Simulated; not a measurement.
La II, 56 electrons, occupied as [Kr] 4d10 5s2 5p5.75 5d2 4f0.25 (fractional occupations, a model configuration). All-electron calculation, scalar-relativistic Kohn-Sham, SCAN, spin-polarised, spherical densities, finite nucleus; open shells are filled with parallel spins first (spin-orbit coupling, left out, can overturn this in heavy ions); meta-GGA in the generalised Kohn-Sham scheme; Fermi nuclear charge, rms radius 4.855 fm. Program: a radial shooting solver on a logarithmic mesh with Libxc functionals.

Local quantities along the radius. ELF = 1/(1 + alpha^2) is the electron localisation function; alpha = (tau - tau_W)/tau_unif compares the Pauli kinetic energy density with that of the uniform gas (summed over spins); -r V(r) is the screened charge that the Kohn-Sham potential of spin up presents (atomic units); r v_xc is r times the local exchange-correlation potential of spin up (hartree bohr, multiplicative part alone); 4 pi r^2 rho is in e/bohr. tau is taken from the large components.

r (bohr)	ELF	alpha	-r V(r)	r v_xc	4 pi r^2 rho
0.001191	0.999	0.02392	56.69	-0.1184	3.482
0.001387	0.999	0.02420	56.63	-0.1288	4.490
0.001615	0.999	0.02467	56.56	-0.1410	5.768
0.00188	0.999	0.02537	56.48	-0.1550	7.377
0.002188	0.999	0.02636	56.39	-0.1711	9.389
0.002548	0.999	0.02769	56.28	-0.1895	11.88
0.00299	0.999	0.02954	56.14	-0.2113	15.11
0.003481	0.999	0.03188	56.00	-0.2346	18.83
0.004052	0.999	0.03493	55.82	-0.2606	23.26
0.004717	0.998	0.03896	55.62	-0.2892	28.42
0.005491	0.998	0.04432	55.39	-0.3204	34.30
0.006393	0.997	0.05155	55.12	-0.3540	40.81
0.007442	0.996	0.06151	54.82	-0.3901	47.75
0.008664	0.994	0.07551	54.46	-0.4282	54.82
0.01009	0.991	0.09573	54.06	-0.4681	61.58
0.01174	0.984	0.1257	53.60	-0.5100	67.48
0.01367	0.971	0.1716	53.08	-0.5550	71.94
0.01591	0.944	0.2434	52.50	-0.6074	74.44
0.01853	0.887	0.3574	51.87	-0.6784	74.72
0.02157	0.776	0.5366	51.17	-0.7697	72.94
0.02511	0.609	0.8007	49.59	-0.06119	69.85
0.02923	0.439	1.131	49.44	-0.8900	66.82
0.0343	0.336	1.406	48.07	-0.6754	65.58
0.03993	0.331	1.423	46.88	-0.7054	67.84
0.04649	0.412	1.194	45.35	-0.5210	74.03
0.05412	0.553	0.8999	44.33	-0.9836	83.09
0.063	0.681	0.6839	42.76	-1.033	92.23
0.07335	0.745	0.5856	41.07	-1.083	97.68
0.08539	0.733	0.6036	39.30	-1.162	96.64
0.0994	0.632	0.7632	37.12	-0.9213	89.15
0.1157	0.456	1.092	35.16	-1.008	79.00
0.1347	0.338	1.399	33.07	-1.068	72.09
0.1568	0.364	1.321	30.81	-1.075	72.45
0.1826	0.522	0.9578	28.46	-1.064	78.75
0.2126	0.690	0.6704	26.51	-1.488	84.15
0.2474	0.759	0.5627	24.21	-1.511	80.69
0.2881	0.715	0.6321	22.02	-1.523	66.32
0.3354	0.481	1.038	19.48	-1.082	47.20
0.3935	0.217	1.897	17.25	-1.005	32.73
0.4581	0.247	1.747	15.36	-1.160	29.46
0.5334	0.539	0.9249	13.47	-1.320	32.76
0.6209	0.748	0.5812	11.77	-1.566	34.81
0.7228	0.756	0.5684	10.07	-1.599	30.93
0.8415	0.625	0.7748	7.937	-0.9280	22.78
0.9796	0.383	1.270	7.311	-1.533	14.97
1.14	0.255	1.710	5.825	-1.109	10.28
1.328	0.362	1.328	4.912	-1.134	8.364
1.546	0.609	0.8007	4.922	-1.957	7.446
1.799	0.740	0.5924	3.618	-1.315	6.247
2.095	0.709	0.6403	2.994	-1.182	4.574
2.439	0.548	0.9079	2.491	-1.014	2.914
2.839	0.359	1.337	2.275	-1.010	1.669
3.305	0.196	2.025	1.856	-0.7161	0.8880
3.848	0.108	2.872	1.708	-0.6400	0.4554
4.515	0.058	4.015	1.572	-0.5432	0.2165
5.256	0.028	5.867	1.461	-0.4500	0.09758
6.119	0.011	9.692	1.358	-0.3545	0.03773
7.124	0.003	18.73	1.254	-0.2531	0.01183
8.293	0.001	43.23	1.159	-0.1592	0.002876
9.655	0.000	121.8	1.085	-0.08551	0.0005214

On this mesh the ELF has minima near r = 0.040, 0.13, 0.39, 1.1 bohr, which separate the shells, and maxima near 0.073 (0.74), 0.25 (0.76), 0.72 (0.76), 1.8 (0.74).

The calculation behind this took 0.32 s (wall time) on one thread (processor not recorded).
